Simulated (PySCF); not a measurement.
# Polarisability of `C[N+](C)(C)COC(F)F`

C5H12F2NO (charge +1).
Cartesian coordinates in Å at the PBE0-D3(BJ)/def2-SVP level; atoms count from 1:
```xyz
21
C5H12F2NO angstrom
C     -2.6248   -0.6169    0.3604
N     -1.2124   -0.6733   -0.1096
C     -1.1091   -0.0734   -1.4717
C     -0.7430   -2.0904   -0.1506
C     -0.3707    0.0998    0.8773
O      0.9546    0.0343    0.4978
C      1.6065    1.2378    0.3208
F      1.0418    1.9129   -0.6930
F      1.4799    1.9871    1.4135
H     -2.9616    0.4273    0.3705
H     -2.6895   -1.0424    1.3697
H     -3.2500   -1.2002   -0.3260
H     -1.4430    0.9702   -1.4326
H     -1.7455   -0.6496   -2.1536
H     -0.0659   -0.1140   -1.8006
H     -1.3428   -2.6384   -0.8868
H     -0.8680   -2.5383    0.8431
H      0.3149   -2.1009   -0.4349
H     -0.7597    1.1281    0.9095
H     -0.5140   -0.3856    1.8541
H      2.6611    1.0194    0.1038
```

Level: B3LYP/def2-SVPD (PySCF), static field, nuclei fixed, core orbitals frozen in the response. The polarisability tensor in these axes (au):

```
x   74.49  5.93  0.52
y    5.93 70.17  0.47
z    0.52  0.47 67.01
```

Q: Diagonalise the tensor; give its mean and Δα, where Δα² is half the sum of the squared differences of the eigenvalues.

A: Principal values 66.01, 66.98 and 78.68 au; mean 70.56 au = 10.46 Å³ = 11.63 × 10⁻⁴⁰ C²·m²/J; Δα = 12.22 au (17 % of the mean).

Q: What depolarisation ratio follows for Rayleigh scattering of linearly polarised light, taking the static tensor?

A: ρ = 3Δα²/(45ᾱ² + 4Δα²) = 447.7/(224035 + 596.9) = 0.00199.

Q: Traceless (Buckingham) quadrupole moment about the centre of nuclear charge: eigenvalues?

A: -8.78, -6.75, 15.53 D·Å. The values depend on the origin, since the species is charged. The electronic extent ⟨r²⟩ about the same centre is 1337 bohr², a root-mean-square distance of 2.25 Å for the 74 electrons.

Q: Along which axes do the principal values lie, and how far do the nuclei extend along each?

A: Largest value along (0.82, 0.57, 0.06), where the nuclei span 6.13 Å; middle along (-0.10, 0.04, 0.99), 3.87 Å; least along (-0.57, 0.82, -0.09), 3.86 Å. 

Q: Form Σ f/ω² (atomic units) for the 10 lowest TDDFT singlets, given as eV and f, and set it beside the mean polarisability, which is this sum over all singlets: 8.87, 0.0094; 9.67, 0.0035; 9.89, 0.0050; 9.94, 0.0487; 10.05, 0.0066; 10.09, 0.0253; 10.14, 0.0047; 10.28, 0.0094; 10.43, 0.0017; 10.51, 0.0043.

A: They add up to 0.89 au, 1.3 % of the 70.56 au; the largest single term is 0.36 au, from the state at 9.94 eV. Terms in order: 0.09, 0.03, 0.04, 0.36, 0.05, 0.18, 0.03, 0.07, 0.01, 0.03 au. Higher excitations give the rest. The strengths listed sum to 0.119.

One conformer (not necessarily the lowest) at the PBE0-D3(BJ)/def2-SVP geometry, without solvent, vibrations or thermal averaging.

The TDDFT B3LYP/def2-SVPD run behind this (21 atoms in its input) took 16 min of wall time on one thread (processor not recorded).
